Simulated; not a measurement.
System: HSe, charge 1, multiplicity 3. 
Structure (B3LYP-D3(BJ)/def2-TZVP minimum search):
SMILES: [SeH+]
```xyz
2

Se     0.0000     0.0000    -0.0427
H      0.0000     0.0000     1.4520
```
Charge +1, spin multiplicity 3.

Quantity: vertical electron affinity (to the doublet state of charge +0; a negative value means that the extra electron is unbound and the number depends on the basis; each state is the SCF solution reached for its spin), in eV. Cores are frozen in MP2, double hybrids, RPA and coupled cluster. Open shells: UHF or UKS. Spin-orbit coupling is left out. Frozen are the shells of the preceding noble gas and the d and f shells that filled before the atom's block. No relativistic terms. CBS marks a two-point X^-3 extrapolation of the correlation energy; Hartree-Fock from the larger set.

```tsv
level	program	vertical electron affinity (eV)
CAM-B3LYP/def2-TZVPD	unnamed code	9.85
```

Q: What does CCSD(T)/CBS(aug-cc-pVTZ,aug-cc-pVQZ) give?

A: 9.75 eV
